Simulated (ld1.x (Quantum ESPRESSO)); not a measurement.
**curium TM: all-electron and pseudo phase curves**

- Element: curium (Cm)
- Generator: ld1.x (Quantum ESPRESSO) 7.5
- Type: norm-conserving Troullier–Martins (Kleinman–Bylander form)
- Functional: PBEsol
- Relativity: fully relativistic
- Frozen core: [Xe] 4f14 5d10 6s2
- Valence charge: 16
- Reference configuration: 5f7 6p6 6d1 7s1.75 7p0 (charge +0.25)
- Partial waves: 6p (bound): rc 2.40 bohr; 6d (bound): rc 2.40 bohr; 5f (bound): rc 0.90 bohr; 7s (bound): rc 2.65 bohr
- Local potential: the s channel
- Core correction: a·sin(br)/r model core, default radius (core density twice the valence density)

Open shells are filled in proportion to 2j + 1 (rel_dist='average').

The phase is arctan(r·u′/u) with u = r·R(r), unwrapped; energies in Ry, scanned from -4 to 5 Ry. A pole is an energy at which the radial function vanishes at the test radius. The pseudo phase is shifted by a multiple of π to meet the all-electron one at the reference energy, and phase errors are pseudo minus all-electron; the curves can meet again beyond the range given. Levels narrower than the energy grid can be missing from the lists of poles.

```json
{"channel": "s", "radius (bohr)": "2.91", "reference energy (Ry)": "-0.43", "poles, all-electron": "2.38", "poles, pseudo": "1.33, 4.33", "unbroken range about the reference energy with phases within 0.05 rad": "-3.9 to 0.1", "phase error 1 Ry above the reference energy (rad)": "-0.070"}
{"channel": "p1/2", "radius (bohr)": "2.91", "reference energy (Ry)": "-2.69", "poles, all-electron": "-2.57, 3.53", "poles, pseudo": "-2.57", "unbroken range about the reference energy with phases within 0.05 rad": "-2.8 to -1.0", "phase error 1 Ry above the reference energy (rad)": "+0.023"}
{"channel": "p3/2", "radius (bohr)": "2.91", "reference energy (Ry)": "-1.81", "poles, all-electron": "-1.54, 4.68", "poles, pseudo": "-1.53", "unbroken range about the reference energy with phases within 0.05 rad": "below -0.2", "phase error 1 Ry above the reference energy (rad)": "+0.022"}
{"channel": "d3/2", "radius (bohr)": "2.91", "reference energy (Ry)": "-0.28", "poles, all-electron": "0.71", "poles, pseudo": "0.77", "unbroken range about the reference energy with phases within 0.05 rad": "below 1.8", "phase error 1 Ry above the reference energy (rad)": "+0.014"}
{"channel": "d5/2", "radius (bohr)": "2.91", "reference energy (Ry)": "-0.23", "poles, all-electron": "0.88", "poles, pseudo": "0.95", "unbroken range about the reference energy with phases within 0.05 rad": "below 2.1", "phase error 1 Ry above the reference energy (rad)": "+0.012"}
{"channel": "f5/2", "radius (bohr)": "2.91", "reference energy (Ry)": "-0.66", "poles, all-electron": "-0.59, 3.96", "poles, pseudo": "-0.58", "unbroken range about the reference energy with phases within 0.05 rad": "-0.7 to 0.0", "phase error 1 Ry above the reference energy (rad)": "+0.083"}
{"channel": "f7/2", "radius (bohr)": "2.91", "reference energy (Ry)": "-0.55", "poles, all-electron": "-0.47, 4.04", "poles, pseudo": "-0.47", "unbroken range about the reference energy with phases within 0.05 rad": "-0.6 to 0.0", "phase error 1 Ry above the reference energy (rad)": "+0.089"}
```

Phases in the f5/2 channel:

| E (Ry) | all-electron | pseudo |
| --- | --- | --- |
| -4.00 | 1.407 | 1.410 |
| -3.52 | 1.397 | 1.401 |
| -3.04 | 1.385 | 1.391 |
| -2.56 | 1.370 | 1.377 |
| -2.08 | 1.350 | 1.360 |
| -1.60 | 1.321 | 1.335 |
| -1.12 | 1.257 | 1.280 |
| -0.64 | -1.357 | -1.347 |
| -0.16 | -1.830 | -1.789 |
| 0.32 | -1.935 | -1.855 |
| 0.80 | -2.098 | -1.923 |
| 1.28 | -2.509 | -2.022 |
| 1.76 | -3.587 | -2.197 |
| 2.24 | -4.274 | -2.571 |
| 2.72 | -4.505 | -3.324 |
| 3.20 | -4.614 | -3.990 |
| 3.68 | -4.681 | -4.296 |
| 4.16 | -4.732 | -4.444 |
| 4.64 | -4.777 | -4.530 |

Cost: the run behind this took 3.8 s (wall time) on one thread (processor not recorded).
